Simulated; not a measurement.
All-electron atom: Tc4+ in [Ar] 3d10 4p6 4d3 5s2 (not the ground configuration).

Method: Dirac Kohn-Sham, PBE, spin-unpolarised, spherical densities, finite nucleus; open shells are shared between the two j in proportion to 2j + 1; Fermi nuclear charge, rms radius 4.4112 fm; computed with a radial shooting solver on a logarithmic mesh with Libxc functionals.

Energy parts (hartree):
part                        energy
total                  -4276.45430
kinetic                 4442.05095
electron-nucleus      -10243.78205
Hartree                 1651.33175
exchange-correlation    -126.05495

Orbitals (lengths in bohr, moments of r in powers of bohr; r(max) is where P^2 peaks):
[
 {"orbital": "1s1/2", "occ.": "2", "eigenvalue (hartree)": "-769.0622", "<1/r>": "44.71", "<r^4>": "6.519e-06", "r(max)": "0.02228"},
 {"orbital": "2s1/2", "occ.": "2", "eigenvalue (hartree)": "-111.8586", "<1/r>": "10.20", "<r^4>": "0.001195", "r(max)": "0.1263"},
 {"orbital": "2p1/2", "occ.": "2", "eigenvalue (hartree)": "-103.3478", "<1/r>": "10.18", "<r^4>": "0.0007906", "r(max)": "0.09814"},
 {"orbital": "2p3/2", "occ.": "4", "eigenvalue (hartree)": "-99.00099", "<1/r>": "9.669", "<r^4>": "0.0008901", "r(max)": "0.1020"},
 {"orbital": "3s1/2", "occ.": "2", "eigenvalue (hartree)": "-21.52190", "<1/r>": "3.512", "<r^4>": "0.05993", "r(max)": "0.3723"},
 {"orbital": "3p1/2", "occ.": "2", "eigenvalue (hartree)": "-18.25034", "<1/r>": "3.412", "<r^4>": "0.06131", "r(max)": "0.3592"},
 {"orbital": "3p3/2", "occ.": "4", "eigenvalue (hartree)": "-17.52137", "<1/r>": "3.290", "<r^4>": "0.06755", "r(max)": "0.3686"},
 {"orbital": "3d3/2", "occ.": "4", "eigenvalue (hartree)": "-11.73642", "<1/r>": "3.109", "<r^4>": "0.06741", "r(max)": "0.3095"},
 {"orbital": "3d5/2", "occ.": "6", "eigenvalue (hartree)": "-11.59598", "<1/r>": "3.077", "<r^4>": "0.06953", "r(max)": "0.3122"},
 {"orbital": "4p1/2", "occ.": "2", "eigenvalue (hartree)": "-3.89965", "<1/r>": "1.248", "<r^4>": "2.725", "r(max)": "0.9803"},
 {"orbital": "4p3/2", "occ.": "4", "eigenvalue (hartree)": "-3.77537", "<1/r>": "1.214", "<r^4>": "2.967", "r(max)": "1.002"},
 {"orbital": "4d3/2", "occ.": "1.2", "eigenvalue (hartree)": "-2.21384", "<1/r>": "0.9918", "<r^4>": "6.768", "r(max)": "1.141"},
 {"orbital": "4d5/2", "occ.": "1.8", "eigenvalue (hartree)": "-2.19651", "<1/r>": "0.9845", "<r^4>": "6.938", "r(max)": "1.148"},
 {"orbital": "5s1/2", "occ.": "2", "eigenvalue (hartree)": "-1.57799", "<1/r>": "0.5768", "<r^4>": "48.80", "r(max)": "2.153"}
]

The highest occupied level is 5s1/2 at -42.939 eV. The electron density at the nucleus is 9.992e+04 e/bohr^3. The density falls to 0.001 e/bohr^3 at r = 3.72 bohr. Summed over all electrons, <r^2> = 29.92 bohr^2, which gives a Langevin (diamagnetic) susceptibility term of -23.7 x 10^-6 cm^3/mol.

Time and hardware: the run behind this took 0.09 s on one thread (processor not recorded).
